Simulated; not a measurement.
Computed with an electronic-structure code on PBE0-D4/def2-TZVP structures; ΔE is electronic, products minus reactants. CCSD(T)/CBS adds triple-zeta CCSD(T) − MP2 to the extrapolated MP2 energy (def2 sets, frozen cores). This one scheme is used for every species. Functionals use def2-TZVPP. B3LYP here is the variant with VWN-RPA as its local correlation; programs differ in this. HSE06 is defined as in plane-wave codes.

`BC=C=C=S` + H₂ → `C=C=C=S` + BH₃  (hydrogenolysis of a C–B bond)

```tsv
level	ΔE (kJ/mol)	difference from CCSD(T)/CBS
revPBE-D4	17.3	9.5
B3LYP-D4	7.9	0.1
HSE06-D4	9.6	1.8
PBE-QIDH	6.2	-1.6
PBE	11.8	4.0
B3LYP	2.2	-5.6
MP2/def2-SVP	9.5	1.7
HF/def2-TZVPP	-16.8	-24.6
MP2/def2-TZVPP	10.9	3.1
HF/def2-QZVPP	-16.6	-24.4
CCSD(T)/CBS	7.8	0
```

Largest T1 diagnostic among the species: 0.019.

From BLYP to BHLYP (50 % exact exchange), in def2-TZVPP and without D4, ΔE moves by −8.9 kJ/mol. At CCSD(T), def2-SVP lies −3.6 kJ/mol from the extrapolated value and def2-TZVPP −1.9 kJ/mol. The D4 term adds +5.8 kJ/mol with B3LYP and +3.2 kJ/mol with PBE0; it sums over pairs of atoms, weighted by their polarisabilities, and B3LYP, whose exchange is more repulsive, gets the larger term.

CCSD(T)/CBS has its own doubt, a few kJ/mol and more with outer-core shells, so smaller differences from it don't rank the levels.

Wall times of runs on species here (2 to 8 atoms): HSE06-D4/def2-TZVPP single point, 0.45 s; PBE0-D4/def2-TZVPP single point (4 runs), 0.05 to 2.6 s each; PBE0-D4/def2-TZVP relaxation (4 runs), 0.15 to 23 s each; PBE0-D4/def2-TZVP vibrational analysis (4 runs), 0.15 s to 1.9 min each. They ran on 2 threads of Arm Neoverse V1 or Arm Neoverse V2 (where recorded). Some hosts were shared with other jobs. The program was a development build.
